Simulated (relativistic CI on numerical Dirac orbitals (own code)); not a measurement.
**Cf39+: q coefficients and field-shift factors**

Method of calculation: Dirac-Coulomb-Breit CI, separate exchange-only KLI orbitals for each configuration, derivatives by finite differences, unscaled Slater integrals, QED left out (own radial code, finite nucleus).

CI space (outside the closed core [Ar] 3d10 4s2): 4p⁶4d¹⁰4f¹³, 4p⁶4d⁹4f¹⁴, 4p⁶4d¹⁰4f¹²5s, 4p⁶4d¹⁰4f¹¹5s², 4p⁶4d¹⁰4f¹²5p, 4p⁵4d¹⁰4f¹⁴, 4p⁶4d¹⁰4f¹²5d, 4p⁶4d⁹4f¹³5s. Levels of other configurations are missing.

With x = (α/α₀)² − 1 an excitation energy changes as ω = ω₀ + qx; K = 2q/ω₀ is the relative enhancement. Terms are leading LS components, so labels can repeat. The field-shift factor is F = δν/δ⟨r²⟩ for the transition from the lowest level.

Lowest level 4p⁶4d¹⁰4f¹³ ²F°7/2.

```csv
Level,ω₀ (cm⁻¹),q (cm⁻¹),F (GHz/fm²)
4p⁶4d¹⁰4f¹³ ²F°5/2,138048,127400,20.9
4p⁶4d¹⁰4f¹²5s ⁴H13/2,2005696,-2.128e+06,7730
4p⁶4d¹⁰4f¹²5s ²H11/2,2020222,-2.121e+06,7710
4p⁶4d¹⁰4f¹²5s ⁴F9/2,2023596,-2.129e+06,7730
4p⁶4d¹⁰4f¹²5s ²F7/2,2032814,-2.124e+06,7710
4p⁶4d¹⁰4f¹²5s ²D5/2,2079164,-2.123e+06,7730
4p⁶4d¹⁰4f¹²5s ²D3/2,2081088,-2.119e+06,7720
4p⁶4d¹⁰4f¹²5s ⁴H11/2,2144446,-1.999e+06,7740
4p⁶4d¹⁰4f¹²5s ⁴H9/2,2144714,-1.998e+06,7750
4p⁶4d¹⁰4f¹²5s ⁴F7/2,2159618,-1.999e+06,7750
4p⁶4d¹⁰4f¹²5s ²G9/2,2163768,-1.997e+06,7740
4p⁶4d¹⁰4f¹²5s ⁴P1/2,2164517,-2.112e+06,7730
4p⁶4d¹⁰4f¹²5s ⁴F5/2,2169353,-1.997e+06,7740
4p⁶4d¹⁰4f¹²5s ²F7/2,2171315,-1.994e+06,7730
4p⁶4d¹⁰4f¹²5s ⁴P5/2,2213571,-1.996e+06,7740
4p⁶4d¹⁰4f¹²5s ⁴F3/2,2216756,-1.995e+06,7750
4p⁶4d¹⁰4f¹²5s ²I13/2,2225749,-2.005e+06,7750
4p⁶4d¹⁰4f¹²5s ²I11/2,2227216,-2.003e+06,7740
4p⁶4d¹⁰4f¹²5s ⁴P3/2,2244884,-1.996e+06,7750
4p⁶4d¹⁰4f¹²5s ²P1/2,2255227,-1.993e+06,7730
4p⁶4d¹⁰4f¹²5s ⁴H7/2,2288457,-1.872e+06,7770
4p⁶4d¹⁰4f¹²5s ²H9/2,2296615,-1.868e+06,7760
4p⁶4d¹⁰4f¹²5s ²D3/2,2340863,-1.877e+06,7760
```

At this charge energies of transitions that change n are usually good to better than 1 %, and those within a shell (Δn = 0) to a few per cent.

Which transition from the lowest level has the largest |K|?

4p⁶4d¹⁰4f¹²5s ⁴H13/2 at 2005696 cm⁻¹, K = -2.12.
